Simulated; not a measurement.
Ionisation ladder of dubnium, from Db I to Db XIV. Each ion is in the ground configuration listed by NIST, and IE = E(next ion) - E(this ion). Calculated with a radial shooting solver on a logarithmic mesh with Libxc functionals: scalar-relativistic Kohn-Sham, PBEsol, spin-polarised, spherical densities, finite nucleus; open shells are filled with parallel spins first (spin-orbit coupling, left out, can overturn this in heavy ions); Fermi nuclear charge, rms radius 5.96 fm (estimated from 0.836 A^(1/3) + 0.57 fm).

species      configuration  IE, Delta-SCF (eV)  -e(HOMO) (eV)     HOMO  IE, NIST (eV)    kind  error (eV)
Db I     [Rn] 5f14 6d3 7s2               7.223          3.493    6d up            6.8  theory      +0.423
Db II    [Rn] 5f14 6d2 7s2              16.017         11.214    6d up             14  theory      +2.017
Db III   [Rn] 5f14 6d2 7s1              25.277         19.528    6d up             23  theory      +2.177
Db IV        [Rn] 5f14 6d2              33.225         28.060    6d up             33  theory      +0.225
Db V         [Rn] 5f14 6d1              44.015         38.535    6d up             43  theory      +1.015
Db VI            [Rn] 5f14              86.911         76.842       5f             86  theory      +0.911
Db VII           [Rn] 5f13              107.62         97.061  5f down             99  theory        +8.7
Db VIII          [Rn] 5f12              129.28         118.27  5f down            126  theory        +3.3
Db IX            [Rn] 5f11              151.79         140.37  5f down            145  theory        +6.7
Db X             [Rn] 5f10              175.11         161.37  6p down            172  theory        +3.1
Db XI             [Rn] 5f9              199.17         180.98  6p down            196  theory        +3.2
Db XII            [Rn] 5f8              223.93         201.13  6p down            221  theory        +3.0
Db XIII           [Rn] 5f7              255.72         221.79  6p down            254  theory        +1.7
Db XIV            [Rn] 5f6              282.27         243.51  6p down            274  theory        +8.3

Reference values: NIST Atomic Spectra Database (exp. = measured, semi-emp. = semi-empirical, theory = theoretical value adopted there). Errors are taken from the NIST values before rounding. The ionisation energy per charge of the ion left behind rises most, in proportion, at Db VI ([Rn] 5f14), from 8.803 to 14.485 eV. Open shells are spherical and high-spin; term and fine-structure splittings are not resolved. Spin-orbit splitting is averaged out at the scalar-relativistic level.

Time and hardware: 15 timed runs behind this took 0.3 to 0.38 s of wall time each (median 0.32 s), on one thread (processor not recorded).
